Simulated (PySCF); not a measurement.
```xyz
3
charge 1 multiplicity 1, angstrom
Ac    0.0000    0.0000   -0.3443
Cl    2.0981    0.0000    1.1444
Cl   -2.0981    0.0000    1.1444
```

These are results of PBE0 in PySCF with Ac Stuttgart RSC 1997 with ECP60, Cl def2-SVP; scalar-relativistic core potentials, no spin–orbit coupling; density-fitted integrals, not measurements.

This geometry of [AcCl2]+ is a stationary point at this level.

What is the point group?

C2v.

Is it a minimum?

Yes: all harmonic wavenumbers are real.

What are the dipole moment and the gap between the highest occupied and lowest empty levels?

7.08 D about the centre of mass and 5.87 eV.

Give the ideal-gas entropy at 298.15 K and 1 bar by parts.

translation 179.9, rotation 111.6, vibration 27.6, spin 0.0; total 319.0 J/(mol K).

Other isomers or separated fragments may lie lower. With an element this heavy the missing spin–orbit coupling can shift these numbers.

Cost: the PySCF run behind this (3 atoms in its input) took 36 s of wall time on 4 threads (processor not recorded).
